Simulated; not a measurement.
Gas-phase electronic energies from the program, PBE0-D4/def2-TZVP geometries. CCSD(T)/CBS adds triple-zeta CCSD(T) − MP2 to the extrapolated MP2 energy (def2 sets, frozen cores). Functionals use def2-TZVPP. B3LYP here is the variant with VWN-RPA as its local correlation; programs differ in this.

`C#CN(C)[SiH3]` + `FB1CS1` → `FB1SC1[SiH3]` + `C#CNC`  (formal exchange of groups at the Si–N bond)

```tsv
level	ΔE (kJ/mol)	difference from CCSD(T)/CBS
PBE-D4	35.1	-6.6
r2SCAN-D4	39.7	-2.0
PBE0-D4	37.2	-4.5
B3LYP-D4	43.1	1.4
ωB97X-V	41.6	-0.1
ωB97M-V	41.0	-0.7
B2PLYP	43.3	1.6
PBE	34.0	-7.7
r2SCAN	39.3	-2.4
PBE0	36.3	-5.4
B3LYP	41.5	-0.2
HF/def2-TZVPP	47.1	5.4
MP2/def2-TZVPP	45.1	3.4
SCS-MP2/def2-TZVPP	46.1	4.4
CCSD/def2-TZVPP	43.7	2.0
CCSD(T)/def2-TZVPP	42.9	1.2
HF/def2-QZVPP	47.8	6.1
MP2/def2-QZVPP	44.7	3.0
SCS-MP2/def2-QZVPP	45.7	4.0
HF/CBS(def2)	47.9	6.2
MP2/CBS(def2)	43.9	2.2
CCSD/CBS(def2)	42.6	0.9
CCSD(T)/CBS	41.7	0
```

Largest T1 diagnostic among the species: 0.014.

CCSD(T)/CBS has its own doubt, a few kJ/mol and more with outer-core shells, so smaller differences from it don't rank the levels.

Wall-clock times of runs on species here (6 to 12 atoms): PBE-D4/def2-TZVPP single point (4 runs), 2 to 3.4 s each; PBE0-D4/def2-TZVP vibrational analysis (3 runs), 62 s to 2.2 min each. They ran on 2 to 4 threads of various AMD EPYC and Arm Neoverse processors (where recorded). Some hosts were shared, so the times are rough. The program was a development build.
